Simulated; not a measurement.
Program: an electronic-structure code.

Input file:

```yaml
crystal:
  periodic: [false, false, false]
  atoms:
    - { symbol: B, position_ang: [0.056643, 0.488056, -0.110298] }
    - { symbol: F, position_ang: [-0.050358, 0.820512, 1.166301] }
    - { symbol: H, position_ang: [1.113461, 0.493691, -0.654754] }
    - { symbol: F, position_ang: [-1.054192, 0.237142, -0.783839] }
    - { symbol: S, position_ang: [0.324378, -2.654227, 0.731197] }
    - { symbol: H, position_ang: [-0.897272, -3.001304, 0.27543] }
    - { symbol: H, position_ang: [0.206643, 0.588056, -0.110298] }
basis:
  gaussian: { orbitals: "6-31G*" }
hamiltonian:
  xc: b3lyp
neb:
  order_check: false
  images: 5
  f_tol: 0.03
  max_iterations: 8
  spring: 50.0
  final_atoms:
    - { symbol: B, position_ang: [0.11513672, -0.50186835, -0.40514965] }
    - { symbol: F, position_ang: [-0.20017021, 0.06794398, 2.11484333] }
    - { symbol: H, position_ang: [1.07516282, 0.19617166, -0.45357104] }
    - { symbol: F, position_ang: [-1.07339963, -0.06225637, -0.78213203] }
    - { symbol: S, position_ang: [0.34365433, -2.26188427, 0.05214829] }
    - { symbol: H, position_ang: [-0.95174296, -2.62907991, -0.06599383] }
    - { symbol: H, position_ang: [0.05125895, -0.83852574, 2.14205593] }
  initial_path: idpp
```

Launched with:

```bash
$ dft run input.yaml --threads 1 --pin off --max-ram 2048MiB --backend cpu --events-out ev --progress --plain --runs-dir out
```

What happens when this is run, and what is wrong with the input?

The last atom was typed 0.18 Å from the first. The program accepted the input, but its numbers aren't properties of this system. The run ended unconverged.

```
WARN: NEB end point (image 0): max|allowed force component| = 1.388e3 eV/Å (the criterion of neb.relax_end_points is 1.000e-2). That is over neb.f_tol: it is no minimum, so the barrier can be far off. Relax it first
NEB end point (image 6): max|allowed force component| = 1.097e-2 eV/Å (the criterion of neb.relax_end_points is 1.000e-2)
NEB iter   1: max|band force component| = 4.834e1 eV/Å  barrier→ = 0.0000 eV  barrier← = 201.7801 eV  Δτ_max = 0.2000 Å  (297 SCF iters)
NEB iter   2: max|band force component| = 5.139e0 eV/Å  barrier→ = 0.0000 eV  barrier← = 201.7801 eV  Δτ_max = 0.1978 Å  (190 SCF iters)
NEB iter   3: max|band force component| = 5.487e0 eV/Å  barrier→ = 0.0000 eV  barrier← = 201.7801 eV  Δτ_max = 0.0995 Å  (161 SCF iters)
NEB iter   4: max|band force component| = 5.977e0 eV/Å  barrier→ = 0.0000 eV  barrier← = 201.7801 eV  Δτ_max = 0.0994 Å  (147 SCF iters)
NEB iter   5: max|band force component| = 5.333e0 eV/Å  barrier→ = 0.0000 eV  barrier← = 201.7801 eV  Δτ_max = 0.0992 Å  (144 SCF iters)
NEB iter   6: max|band force component| = 3.647e0 eV/Å  barrier→ = 0.0000 eV  barrier← = 201.7801 eV  Δτ_max = 0.1981 Å  (145 SCF iters)
NEB iter   7: max|band force component| = 3.024e0 eV/Å  barrier→ = 0.0000 eV  barrier← = 201.7801 eV  Δτ_max = 0.1765 Å  (150 SCF iters)
NEB iter   8: max|band force component| = 1.593e0 eV/Å  barrier→ = 0.0000 eV  barrier← = 201.7801 eV  Δτ_max = 0.2000 Å  (146 SCF iters)
Error: NEB band did not converge after 8 iterations: max|band force component| = 1.59e0 eV/Å (threshold 3.0e-2); raise `neb.max_iterations` in a new run, which can start from the last band evaluated (`neb.initial_path`, with `crystal.atoms` and `neb.final_atoms` set to its first and last images), …
```

Timing: the B3LYP/6-31G* path search behind this (7 atoms in its input) lasted 90 s of wall time on one thread of Arm Neoverse V2, with a peak memory of 0.13 GiB. The host was shared, and the program was a development build.
